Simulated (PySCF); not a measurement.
## Simulated characterisation data

- coordinates at the GFN2-xTB level
- B3LYP/pcJ-1 coupling constants (spin–dipole term left out of most H,H and C,H couplings)
- PBE0/pcSseg-1 with gauge-including orbitals
- program: PySCF
- equivalent nuclei averaged, no solvent model, one conformer, non-relativistic Hamiltonian

Referencing at the same level of theory: ¹H (σref 31.72), ¹³C (σref 186.93) against TMS. Multiplet labels drop J under 1 Hz and among equivalent protons, and merge close values. Unscaled 3J(H,H) run several per cent high. Splittings of carbon signals by F and P are missing where no couplings were computed. Where no couplings were computed, multiplicities follow the n + 1 count of equivalent neighbours, and m marks all less simple cases (inequivalent or close neighbours, rings, F or P nearby). Shifts are as computed. Against solution values, carbons near 30 ppm lie about +3 ppm off and those near 130 ppm about +5 ppm. Of 1211 compounds with measured shifts, 218 miss one by over three times the rms of a fit or turn the order of signals round; such compounds aren't used in these exercises.

**1.** `C(C(C#CCC)=O)(F)(F)F`, C6H5F3O. ¹H NMR (500 MHz, computed): δ 2.70 (q, 2H), 1.38 (t, 3H). ¹³C{¹H} NMR (computed): δ 172.4 (C), 125.9 (C), 117.5 (C), 82.5 (C), 16.0 (CH2), 15.3 (CH3).

**2.** SMILES c1ccc(CC#C)o1, C7H6O. ¹H NMR (500 MHz, computed): δ 7.36 (d, J = 2.4 Hz, 1H), 6.71 (m, 1H), 6.67 (m, 1H), 3.71 (d, J = 3.9 Hz, 2H), 1.53 (t, J = 3.9 Hz, 1H). ¹³C{¹H} NMR (computed): δ 157.0 (C), 144.7 (CH), 118.8 (CH), 115.4 (CH), 86.1 (C), 76.2 (CH), 21.1 (CH2).

Wall times: PBE0/pcSseg-1 NMR shielding (2 runs, 14 to 15 atoms), 25 to 76 s each; B3LYP/pcJ-1 indirect spin-spin coupling (14 atoms), 62 s. They ran on one thread of Intel Xeon at 2.7 GHz (where recorded). Each time covers all that its run computed. Some hosts were shared, so the times are rough.
